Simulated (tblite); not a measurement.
Species: CH10Ge2SeSi.
Numbering: `[SiH3:1][CH2:2][GeH2:3][Se:4][GeH3:5]` (hydrogens: H6, H7, H8 on Si1; H9, H10 on C2; H11, H12 on Ge3; H13, H14, H15 on Ge5)

Computed with GFN2-xTB (tblite), gas phase: L-BFGS steps from a force-field or distance-geometry start until the largest atomic force falls under 0.01 eV/Å.

Step 8: E = -436.2415 eV
```
atom  x, y, z in Å  |  force x, y, z in eV/Å
Si1     1.7976    1.1605    0.6831   -0.005   0.082   0.046
C2      0.9509    0.5591   -0.9105    0.009   0.042   0.001
Ge3     0.4695   -1.3404   -0.7530    0.003  -0.146  -0.149
Se4    -0.9304   -1.7279    1.0916    0.025  -0.123   0.057
Ge5    -2.5605   -0.3260    0.2581   -0.120   0.084  -0.022
H6      2.9754    0.3160    0.9142   -0.018   0.054   0.006
H7      2.1701    2.5670    0.4891   -0.005  -0.055   0.017
H8      0.8466    1.0334    1.7974    0.085   0.051  -0.058
H9      1.6061    0.6774   -1.7698    0.064  -0.004  -0.015
H10     0.0514    1.1369   -1.1161   -0.031   0.059   0.024
H11     1.7059   -2.2019   -0.5853   -0.071  -0.037   0.035
H12    -0.2518   -1.8419   -2.0075    0.057   0.006   0.056
H13    -2.8482   -0.6562   -1.1809   -0.019   0.019  -0.042
H14    -2.1555    1.1246    0.3102   -0.002   0.009   0.016
H15    -3.8315   -0.4728    1.0411    0.029  -0.041   0.030
```

Step 9: E = -436.2449 eV
```
atom  x, y, z in Å  |  force x, y, z in eV/Å
Si1     1.7992    1.1663    0.6845    0.008   0.009  -0.003
C2      0.9526    0.5640   -0.9124    0.009  -0.028   0.083
Ge3     0.4665   -1.3397   -0.7549    0.031  -0.120  -0.144
Se4    -0.9306   -1.7412    1.0876   -0.007  -0.069   0.039
Ge5    -2.5583   -0.3281    0.2592   -0.124   0.090  -0.038
H6      2.9775    0.3193    0.9160   -0.045   0.075  -0.001
H7      2.1722    2.5710    0.4901    0.002  -0.030   0.012
H8      0.8505    1.0395    1.7992    0.067   0.047  -0.047
H9      1.6085    0.6783   -1.7708    0.066   0.007  -0.029
H10     0.0524    1.1405   -1.1158   -0.034   0.066   0.008
H11     1.6940   -2.2121   -0.5825   -0.043  -0.022   0.034
H12    -0.2475   -1.8514   -2.0087    0.043   0.027   0.046
H13    -2.8515   -0.6500   -1.1832   -0.010   0.014  -0.011
H14    -2.1612    1.1274    0.3094    0.009  -0.025   0.027
H15    -3.8288   -0.4760    1.0440    0.030  -0.042   0.026
```

Q: Estimate the geometry and energy of step 10. (The exact step hangs on the optimiser's Hessian estimate; all steps are aligned on step 9, rigid shifts and turns removed.)

A: E = -436.2473 eV, largest force 0.115 eV/Å
```
atom  x, y, z in Å  |  force x, y, z in eV/Å
Si1     1.8005    1.1708    0.6854    0.012  -0.044  -0.048
C2      0.9539    0.5672   -0.9130    0.001  -0.071   0.091
Ge3     0.4649   -1.3414   -0.7587    0.040  -0.056  -0.080
Se4    -0.9308   -1.7522    1.0852   -0.041  -0.003  -0.009
Ge5    -2.5588   -0.3281    0.2594   -0.082   0.058  -0.036
H6      2.9783    0.3232    0.9174   -0.043   0.075  -0.003
H7      2.1737    2.5734    0.4910    0.011   0.004   0.004
H8      0.8547    1.0450    1.7997    0.036   0.042  -0.020
H9      1.6114    0.6790   -1.7717    0.039   0.012  -0.007
H10     0.0528    1.1443   -1.1152   -0.006   0.045   0.001
H11     1.6845   -2.2201   -0.5798   -0.007  -0.022   0.030
H12    -0.2436   -1.8578   -2.0089    0.017   0.027   0.007
H13    -2.8541   -0.6452   -1.1852   -0.008   0.012   0.009
H14    -2.1651    1.1293    0.3093    0.016  -0.038   0.034
H15    -3.8265   -0.4792    1.0469    0.016  -0.040   0.027
```

The energy changes by -0.0024 eV. The first-order estimate −F·Δx gives -0.0035 eV and the mean of the old and new forces, exact on a quadratic surface, -0.0024 eV. The step makes an angle of 65° with the force vector and moves no atom by more than 0.013 Å.

What follows is the cost of the whole relaxation. Hardware: one thread, Arm Neoverse V1 (aarch64), on a shared host. Cost: 0.74 s wall.
